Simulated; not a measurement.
All-electron atom: Np88+ in [He] 2s2 2p1. All-electron calculation, scalar-relativistic Kohn-Sham, PBEsol, spin-polarised, spherical densities, point nucleus; open shells are filled with parallel spins first (spin-orbit coupling, left out, can overturn this in heavy ions). Program: a radial shooting solver on a logarithmic mesh with Libxc functionals.

Normalised radial functions P(r) = r R(r), r in bohr:

```
   r/bohr * 1s up, o 1s down, + 2p up (the largest magnitude, 7.57, reaches the edge; | marks zero, & curves that meet)
 0.001257 +                         &
 0.001395 |+                          &
 0.001547 |+                            &
 0.001717 |+                              &
 0.001905 |+                                &
 0.002131 |+                                  &
 0.002365 |+                                    &
 0.002624 |+                                      &
 0.002911 | +                                       &
 0.003256 | +                                         &
 0.003613 | +                                           &
 0.004009 |  +                                            &
 0.004449 |  +                                              &
 0.004936 |   +                                              &
 0.005521 |    +                                               &
 0.006127 |    +                                                &
 0.006798 |     +                                                &
 0.007543 |      +                                               &
  0.00837 |       +                                              &
 0.009362 |         +                                           &
  0.01039 |          +                                         &
  0.01153 |           +                                       &
  0.01279 |             +                                   &
  0.01419 |               +                              &
  0.01587 |                 +                         &
  0.01761 |                   +                   &
  0.01954 |                     +              &
  0.02169 |                       +       &
  0.02406 |                         + &
  0.02691 |                      &    +
  0.02986 |                  &         +
  0.03314 |              &               +
  0.03677 |           &                  +
   0.0408 |        &                     +
  0.04563 |     &                        +
  0.05063 |   &                         +
  0.05618 |  &                        +
  0.06234 | &                      +
  0.06917 |&                    +
  0.07737 &                  +
  0.08585 &              +
  0.09526 &           +
   0.1057 &        +
   0.1182 &     +
   0.1312 &   +
   0.1456 &  +
   0.1615 & +
   0.1792 &+
   0.2005 &
   0.2224 &
   0.2468 &
   0.2739 &
   0.3039 &
   0.3399 &
   0.3771 &
   0.4185 &
```

1s up: eigenvalue -131080 eV, 0 radial nodes, <r> = 0.0134 bohr, 90 % of the charge inside 0.0248 bohr. 1s down: eigenvalue -131052 eV, 0 radial nodes, <r> = 0.0134 bohr, 90 % of the charge inside 0.0248 bohr. 2p up: eigenvalue -29066 eV, 0 radial nodes, <r> = 0.0505 bohr, 90 % of the charge inside 0.0821 bohr.

The calculation behind this took 0.08 s (wall time) on one thread (processor not recorded).
